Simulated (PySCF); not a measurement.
Work out the structure from these simulated measurements.

Elements present: B, C, Cl and H. Monoisotopic mass: 109.9861 u.

- Polarisability: 65.3 au [wB97X-D/def2-SVPD]
- Dipole: 1.63 D [wB97X-D/def2-SVPD]
- 13C NMR: chemical shifts (computed TMS as zero) by class: 25.5 (1 C), 11.6 (1 C) ppm [GIAO B3LYP/pcSseg-1]
- UV, first state: lowest singlet excitation: 6.06 eV (204 nm, f = 0.005) [TDDFT wB97X-D/def2-SVPD]
- UV, strongest line: among the 10 lowest singlet transitions: S3 at 7.27 eV (171 nm, f = 0.127) [TDDFT wB97X-D/def2-SVPD]
- Rotational structure: rotational constants A, B, C: 2.844, 2.634, 1.502 GHz [PBE0-D3(BJ)/def2-SVP]
- XPS: B1s 198.3, Cl2p3/2 206.5 (×2), C1s 290.7, C1s 291.1, Cl1s 2829.1 (×2) eV [ΔSCF SCAN, pcX-2 on the ionised atom, pcseg-1 elsewhere, spin-free X2C, 2p3/2 from a spin–orbit splitting computed afterwards within the 2p shell]
- 1H NMR: chemical shifts (computed TMS as zero) by class: 1.36 (2 H), 1.10 (3 H) ppm [GIAO B3LYP/pcSseg-1]
- Triplet: lowest triplet excitation (Tamm–Dancoff): 5.68 eV [TDA wB97X-D/def2-SVPD]
- NMR, other nuclei: isotropic shieldings of nuclei other than C and H, by class: 29 (1 B), 659 (2 Cl) ppm [GIAO B3LYP/pcSseg-1]

The electronic properties come from PySCF, for the isolated species, density fitting. Levels stand in brackets. Isolated species at its PBE0-D3(BJ)/def2-SVP geometry (one conformer only). Each NMR value is the plain mean over a class of atoms that symmetry, rotation or inversion makes alike.

Question: Which formula fits the mass and the elements?

Answer: C2H5BCl2 (calculated 109.9861). No other formula that holds each of these elements comes within 0.0003 u with a fitting electron parity and a possible valence count.

Question: Propose a structure and show how it fits.

Answer: 2 carbons fall into 2 classes; from least to most shielded: carbon bonded to B, C and 2 H (25.5 ppm), carbon bonded to C and 3 H (11.6 ppm). Hydrogen classes from least to most shielded: 2 H on a carbon bonded to B, C and 2 H (1.36 ppm), 3 H on a carbon bonded to C and 3 H (1.10 ppm). The other shieldings belong to: 29 ppm, boron bonded to C and 2 Cl; 659 ppm, chlorine bonded to B. The core levels belong to: B1s 198.3 eV, boron bonded to C and 2 Cl; Cl2p3/2 206.5 eV, chlorine bonded to B; C1s 290.7 eV, carbon bonded to B, C and 2 H; C1s 291.1 eV, carbon bonded to C and 3 H; Cl1s 2829.1 eV, chlorine bonded to B. The optimised geometry has point group Cs and is an asymmetric top. Structure: BCl2Et, `CCB(Cl)Cl`. The assignments are read from this structure; whether some other isomer fits the data as well wasn't checked.

Timing: 4 timed runs behind this (inputs of 10 atoms) took 19 to 66 s of wall time each, on one thread of Intel Xeon at 2.5 GHz. Of these: B3LYP/pcSseg-1 NMR shielding, 19 s; TDDFT wB97X-D/def2-SVPD, 44 s; PBE0-D3(BJ)/def2-SVP geometry optimisation, 51 s. Each time covers all that its run computed. The hosts were shared with other jobs.
